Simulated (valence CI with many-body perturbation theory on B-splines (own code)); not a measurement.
Cn LXXIII: magnetic and hyperfine properties of the levels

Calculated by relativistic CI+MBPT: four valence electrons over a frozen Dirac-Fock core [Kr], radial functions for each j: 7 s, 7 p, 8 d, 6 f, 4 g, 1 h, with the one-electron correlation potential Σ1 (screened to all orders), the two-electron term Σ2, the three-electron term Σ3, Breit, model QED; selected single and double excitations, second order for the rest, scaled by the run's own slope (own B-spline code, finite nucleus).

The last digits are not significant, and no measured levels were compared; by estimate large intervals hold to a few tenths of a per cent, small ones and those within an open d or f shell to about a per cent. Excitations out of the core, of the other parity, are not computed and may begin above about 253 eV (a cautious bound); beyond it only levels of the ground parity were kept, without lifetimes. The start configuration was taken from a lighter ion of the sequence.

A/g_I is the dipole constant over the nuclear g factor μ/I (μ in nuclear magnetons, uniformly magnetised nucleus), B/Q the quadrupole constant per barn. Both hold the static response of the core; the bare values leave it out. Large factors of s and p1/2 electrons are usually good to 5 to 10 %; those of open d and f shells near neutrality can be off by tens of per cent, and small factors of p3/2, d and f electrons come from cancelling terms and can be off by a factor of two or in sign, in half-filled shells by more. B is blank for J = 1/2, where it vanishes, and for nearly pure S terms. Energies count from the lowest level. Levels with J = 0 are left out.

Levels are named by their leading jj configuration (3d3/2^4 stands for four electrons in 3d with j = 3/2), which in mixed levels can hold well under half, so a name can repeat and another be missing. Letters in brackets count levels of one name in rising energy.

```
                    Level  E (eV)      g  A/g_I (MHz)  A/g_I bare  B/Q (MHz/b)  B/Q bare
      (4d3/2^3 4d5/2) J=1  152.02  1.489       -25600      -19500        22800     21500
      (4d3/2^3 4d5/2) J=4  160.71  1.042        89000       90900        -9880    -11800
      (4d3/2^3 4d5/2) J=2  163.68  1.159        59000       62000       122000    117000
      (4d3/2^3 4d5/2) J=3  165.57  1.079        80200       82500        93500     89500
(4d3/2^2 4d5/2^2) J=2 [a]  309.57  1.360         3580        8170        47800     46100
(4d3/2^2 4d5/2^2) J=4 [a]  312.71  1.123        68800       71500       -52600    -52100
(4d3/2^2 4d5/2^2) J=3 [a]  313.90  1.195        49100       52400        18300     17400
    (4d3/2^2 4d5/2^2) J=5  316.37  1.079        78400       80500        74800     71300
    (4d3/2^2 4d5/2^2) J=6  318.77  1.057        84900       86900        97800     93300
    (4d3/2^2 4d5/2^2) J=1  320.49  1.005       101000      102000        20900     19800
(4d3/2^2 4d5/2^2) J=3 [b]  321.62  1.025        94700       96500        11900     11400
(4d3/2^2 4d5/2^2) J=4 [b]  322.97  1.029        91200       92900        -8640     -7440
(4d3/2^2 4d5/2^2) J=2 [b]  324.09  1.056        84700       86700        58100     56000
(4d3/2^2 4d5/2^2) J=2 [c]  332.82  0.942       116000      117000       -18500    -18300
(4d3/2^2 4d5/2^2) J=4 [c]  336.32  1.161        58700       61700       146000    140000
(4d3/2^2 4d5/2^2) J=2 [d]  346.12  1.065        84400       86500       -79500    -76100
  (4d3/2 4d5/2^3) J=4 [a]  470.94  1.182        51800       54900      -105000   -102000
  (4d3/2 4d5/2^3) J=3 [a]  471.48  1.246        32500       36000        16900     17100
  (4d3/2 4d5/2^3) J=1 [a]  475.07  1.100        66600       68500        31300     29300
      (4d3/2 4d5/2^3) J=5  476.67  1.129        66300       68900       -65600    -63700
      (4d3/2 4d5/2^3) J=6  477.09  1.084        76900       79000       132000    128000
  (4d3/2 4d5/2^3) J=2 [a]  482.02  1.040        90800       92700        67500     63900
  (4d3/2 4d5/2^3) J=3 [b]  483.37  1.078        78900       81000        21500     22100
  (4d3/2 4d5/2^3) J=1 [b]  493.55  1.357        11200       16200       -67600    -64500
  (4d3/2 4d5/2^3) J=3 [c]  493.89  1.051        85800       87600       122000    116000
  (4d3/2 4d5/2^3) J=4 [b]  494.00  1.048        86400       88200       124000    121000
  (4d3/2 4d5/2^3) J=2 [b]  495.87  1.113        70400       72900      -164000   -158000
```

Time and hardware: the calculation behind this took 40 s of wall time on one thread of Intel Xeon at 2.3 GHz. The host was shared with other jobs, which can slow a run.
